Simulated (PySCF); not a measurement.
Several orderings of computed values.

All species are isolated and taken at one optimised geometry, non-relativistic unless stated. Electronic properties by PySCF.

Dipoles, sizes and rotational constants follow the conformer. The torsions of the flexible species, by atom-mapped SMILES:
- `[CH3:1][CH2:2][c:3]1[cH:4][cH:5][cH:6][cH:7][s+:8]1`: C1–C2–C3–C4 178°
- `[F:1][C:2]([F:3])([F:4])[c:5]1[cH:6][cH:7][cH:8][cH:9][n:10]1`: F1–C2–C5–C6 -72°
- `[CH3:1][NH:2][c:3]1[cH:4][o:5][cH:6][cH:7][c:8]1=[O:9]`: C1–N2–C3–C4 15°
- `[NH2:1][C:2](=[O:3])[C@@:4]12[CH2:5][C@@H:6]1[C@@H:7]2[CH:8]=[O:9]`: N1–C2–C4–C5 173°, C6–C7–C8–O9 155°, H–N1–C2–O3 4°, H–N1–C2–O3 172°
- `[O:1]=[CH:2]/[CH:3]=[C:4]1/[CH2:5][C@H:6]1[NH:7][CH:8]=[O:9]`: O1–C2–C3–C4 178°, C5–C6–N7–C8 -141°, C6–N7–C8–O9 1°

The conformers of `N#C[C@H]1CCCOC1=O` aren't listed.

Question: Rank by lowest triplet excitation (Tamm–Dancoff), lowest first (TDA PBE0/def2-SVPD at GFN2-xTB geometries).
A. `NC(=O)[C@@]12C[C@@H]1[C@@H]2C=O`
B. `N#C[C@H]1CCCOC1=O`
C. `c1ccc(CC)[s+]c1`
D. `CNC1=COC=CC1=O`
E. `FC(F)(F)C1=CC=CC=N1`

Answer: D (3.00 eV), C (3.36 eV), A (3.47 eV), E (4.18 eV), B (5.00 eV).

Question: Rank by HOMO–LUMO gap, lowest first (PBE0/def2-SVPD at GFN2-xTB geometries).
A. `CCc1cccc[s+]1`
B. `NC(=O)[C@@]12C[C@@H]1[C@@H]2C=O`
C. `FC(F)(F)c1ccccn1`
D. `C([C@@H]1C(OCCC1)=O)#N`
E. `CNc1coccc1=O`

Answer: E (4.96 eV), A (5.44 eV), B (6.17 eV), C (6.61 eV), D (7.65 eV).

By how much do the two ends of that ranking differ?

By 2.69 eV, between `N#C[C@H]1CCCOC1=O` and `CNc1coccc1=O`.

Question: Rank by static isotropic polarisability, highest first (PBE0/def2-SVPD at GFN2-xTB geometries).
A. `c1c(C(F)(F)F)nccc1`
B. `NC(=O)[C@@]12C[C@@H]1[C@@H]2C=O`
C. `O=C/C=C1/C[C@H]1NC=O`
D. `CCC1=CC=CC=[S+]1`
E. `CNc1coccc1=O`

Answer: D (92.3 au), C (89.8 au), E (87.6 au), B (80.9 au), A (74.9 au).

Give the two extremes of that set as polarisability volumes in Å³.

`FC(F)(F)c1ccccn1`: 11.10 Å³; `CCc1cccc[s+]1`: 13.68 Å³.

Question: Rank by lowest singlet excitation, highest first (TDDFT PBE0/def2-SVPD at GFN2-xTB geometries).
A. `N#C[C@H]1CCCOC1=O`
B. `O=C/C=C1/C[C@H]1NC=O`
C. `c1ccnc(C(F)(F)F)c1`
D. `CNC1=COC=CC1=O`

Answer: A (5.55 eV), C (4.88 eV), D (4.22 eV), B (3.57 eV).

Question: Rank by smallest rotational constant, lowest first (GFN2-xTB).
A. `O=C/C=C1/C[C@H]1NC=O`
B. `FC(F)(F)c1ccccn1`
C. `NC(=O)[C@@]12C[C@@H]1[C@@H]2C=O`
D. `CNC1=COC=CC1=O`

Answer: A (0.709 GHz), B (0.838 GHz), C (0.912 GHz), D (0.982 GHz).

Question: Rank by electronic spatial extent ⟨r²⟩ about the centre of nuclear charge, lowest first (PBE0/def2-SVPD at GFN2-xTB geometries).
A. `O=C/C=C1/C[C@H]1NC=O`
B. `CNc1coccc1=O`
C. `FC(F)(F)c1ncccc1`
D. `c1(CC)cccc[s+]1`
E. `NC(=O)[C@@]12C[C@@H]1[C@@H]2C=O`

Answer: D (1127 bohr²), B (1155 bohr²), E (1243 bohr²), C (1324 bohr²), A (1536 bohr²).

Give the two extremes of that set in Å².

`CCc1cccc[s+]1`: 316 Å²; `O=C/C=C1/C[C@H]1NC=O`: 430 Å².

Run times: 6 timed runs behind this (TDDFT PBE0/def2-SVPD; inputs of 14 to 17 atoms) needed 44 to 76 s of wall time each (median 49 s), on one thread of Arm Neoverse V1 or Arm Neoverse V2 (where recorded). Some hosts were shared with other jobs, which can slow a run.
